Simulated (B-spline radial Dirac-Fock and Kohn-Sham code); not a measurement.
# Binding energies of Po⁷⁸⁺

System: the Po⁷⁸⁺ ion in the configuration [He] 2s2 2p2; nuclear rms radius 5.5628 fm (A = 209).

Input of the calculation (task.json; shells as n, l, electrons):

```json
{"items": [{
  "Z": 84,
  "q": 78,
  "cfg": [[1, 0, 2], [2, 0, 2], [2, 1, 2]],
  "A": 209,
  "rrms": 5.5628,
  "do": ["binding"]
}]}
```

Run with: `python xray_run.py task.json out`

Calculated with an atomic code on a B-spline grid, using Dirac-Fock ΔSCF + Breit + QED. The model has no electron correlation. Energies are counted from the vacuum level.

All terms are in eV, carry their sign (relaxation lowers the binding energy) and add up to the binding energy; ⟨r⟩ is the mean radius of the orbital in the initial state.

```
subshell  −ε (Koopmans)  relaxation    Breit      QED  binding energy  ⟨r⟩ (bohr)
       K       103245.7      -12.98  -290.40  -187.98        102754.4       0.015
      L1        25303.2       -1.23   -33.56   -31.73         25236.7       0.063
    L2,3        23207.1       -1.40   -33.68    -3.79         23168.2       0.059
```

For the deepest level, K (1s), the Breit terms make up -0.283 % of the binding energy, QED -0.183 % and orbital relaxation -0.013 %.

Going to the tabulated ground configuration of the next ion removes an electron from L2,3 (2p), computed at 23168.2 eV. NIST lists 24860 ± 120 eV as the ionisation energy of this species (theoretical), +1691.76 eV from the computed value. Where a p, d or f shell is open in either ion the computed value averages over both j values and all terms, while the table refers to the lowest levels; that difference holds spin-orbit splitting (largest in heavy or highly charged ions), term energies where several electrons share open shells, and correlation, and it can reach 10 % or more.
